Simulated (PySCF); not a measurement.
## Working out the ionisation energy of Ra

Ra [Rn] 7s2 (1S) → Ra⁺ [Rn] 7s1 (2S). All numbers are calculated (PySCF 2.14, scalar relativity by spin-free X2C-1e, in ANO-RCC-VTZP). Frozen: [Xe] 4f14 5d10. Energies in hartree (1 hartree = 27.21139 eV):

```json
{"part": "UHF", "Ra (lower)": "-24973.517442", "Ra⁺ (upper)": "-24973.358357"}
{"part": "CCSD correlation", "Ra (lower)": "-0.195087", "Ra⁺ (upper)": "-0.167028"}
{"part": "(T)", "Ra (lower)": "-0.007448", "Ra⁺ (upper)": "-0.004782"}
```

**Question.** What does Hartree-Fock give?

**Answer.** (-24973.358357) − (-24973.517442) = 0.159085 hartree = 4.329 eV.

**Question.** What do CCSD and CCSD(T) give?

**Answer.** The CCSD correlation energies differ by 0.028059 hartree = 0.764 eV and the triples by 0.002666 hartree = 0.073 eV, so CCSD gives 5.093 eV and CCSD(T) 5.166 eV.

Measured between the centres of the two terms (NIST): 5.278 eV, so CCSD(T) (valence and next inner shell) is off by -0.112 eV.

What remains against the reference includes basis incompleteness, the frozen core and higher excitations.
